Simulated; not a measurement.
Q: All-electron calculation, scalar-relativistic Kohn-Sham, LB94 model potential, spin-polarised, spherical densities, finite nucleus; open shells are filled with parallel spins first (spin-orbit coupling, left out, can overturn this in heavy ions); Fermi nuclear charge, rms radius of each element as measured or else 0.836 A^(1/3) + 0.57 fm. Program: a radial shooting solver on a logarithmic mesh with Libxc functionals. Response by self-consistent Sternheimer equations with the Hartree and adiabatic LDA kernel, the relativistic mass of each level held fixed and spin-orbit coupling left out. For heavy and open-shell atoms this level of theory can miss by tens of per cent. Rank Cf+, Bk+, Fe, Pt+, Sc2+, Rh, Cu+, Rb, Tc2+ (NIST ground configurations) by static dipole polarisability, largest first.

A: Rb 189.3, Fe 45.83, Bk+ 41.02, Rh 39.89, Cf+ 39.20, Pt+ 14.05, Tc2+ 8.967, Cu+ 5.923, Sc2+ 4.275 bohr^3.

Run times: 9 timed runs behind this needed 0.79 to 6.7 s of wall time each (median 1.3 s), on one thread (processor not recorded).
